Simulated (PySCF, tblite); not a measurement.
Isomers of C4H7F2O (doublet state), one GFN2-xTB conformer each. Single-point energies are computed at B3LYP/pcH-1 (PySCF, gas phase, no added dispersion term), electronic only. GFN2-xTB treats the open shell by occupation alone, and not every SCF solution was tested for stability.

```tsv
SMILES	GFN2-xTB relative energy (kcal/mol)
CO[C@](C)(F)[CH]F	12.7
[CH2][C@](F)(CF)OC	18.7
CC(C)O[C](F)F	0.0
[CH2]O[C@@](C)(F)CF	9.9
```

Conformers: `[CH3:1][O:2][C@:3]([CH3:4])([F:5])[CH:6][F:7]` (doublet state) with C1–O2–C3–C4 54°, O2–C3–C6–F7 -153°; `[CH2:1][C@:2]([F:3])([CH2:4][F:5])[O:6][CH3:7]` (doublet state) with H–C1–C2–F3 22° and -169°, C1–C2–C4–F5 39°, C1–C2–O6–C7 -59°; `[CH3:1][CH:2]([CH3:3])[O:4][C:5]([F:6])[F:7]` (doublet state) with C1–C2–O4–C5 72°, C2–O4–C5–F6 47°; `[CH2:1][O:2][C@@:3]([CH3:4])([F:5])[CH2:6][F:7]` (doublet state) with H–C1–O2–C3 27° and 178°, C1–O2–C3–C4 -174°, O2–C3–C6–F7 76°.

What does B3LYP/pcH-1 give for the same structures?

```json
{"SMILES": "CC(C)O[C](F)F", "B3LYP/pcH-1 E (Eh)": "-431.51504", "B3LYP/pcH-1 (kcal/mol)": "0.0", "GFN2-xTB (kcal/mol)": "0.0", "point group": "C1"}
{"SMILES": "[CH2]O[C@@](C)(F)CF", "B3LYP/pcH-1 E (Eh)": "-431.50478", "B3LYP/pcH-1 (kcal/mol)": "6.4", "GFN2-xTB (kcal/mol)": "9.9", "point group": "C1"}
{"SMILES": "CO[C@](C)(F)[CH]F", "B3LYP/pcH-1 E (Eh)": "-431.50091", "B3LYP/pcH-1 (kcal/mol)": "8.9", "GFN2-xTB (kcal/mol)": "12.7", "point group": "C1"}
{"SMILES": "[CH2][C@](F)(CF)OC", "B3LYP/pcH-1 E (Eh)": "-431.49417", "B3LYP/pcH-1 (kcal/mol)": "13.1", "GFN2-xTB (kcal/mol)": "18.7", "point group": "C1"}
```

Both levels put the same isomer lowest; measured from each level's own lowest isomer, the values differ by up to 5.6 kcal/mol ([CH2][C@](F)(CF)OC: 18.7 against 13.1). As drawn, the lowest has two fluorines on one carbon, which the highest lacks. Neighbours under 5.0 kcal/mol apart ([CH2]O[C@@](C)(F)CF and CO[C@](C)(F)[CH]F; CO[C@](C)(F)[CH]F and [CH2][C@](F)(CF)OC) can change places with a better method, another conformer or zero-point energy.

What happens when harmonic zero-point energies from GFN2-xTB frequencies are added?

```json
{"SMILES": "CC(C)O[C](F)F", "ZPE (kcal/mol)": "65.8", "electronic (kcal/mol)": "0.0", "with ZPE (kcal/mol)": "0.0"}
{"SMILES": "[CH2]O[C@@](C)(F)CF", "ZPE (kcal/mol)": "64.6", "electronic (kcal/mol)": "6.4", "with ZPE (kcal/mol)": "5.2"}
{"SMILES": "CO[C@](C)(F)[CH]F", "ZPE (kcal/mol)": "64.5", "electronic (kcal/mol)": "8.9", "with ZPE (kcal/mol)": "7.5"}
{"SMILES": "[CH2][C@](F)(CF)OC", "ZPE (kcal/mol)": "63.8", "electronic (kcal/mol)": "13.1", "with ZPE (kcal/mol)": "11.0"}
```

The zero-point energies span 2.0 kcal/mol. The order is unchanged.

Wall-clock times with 14 atoms in the input: PySCF (4 runs), 37 to 86 s each. They ran on one thread of various AMD EPYC and Arm Neoverse processors. The times give a sense of scale. The hosts were shared, so the times are rough.
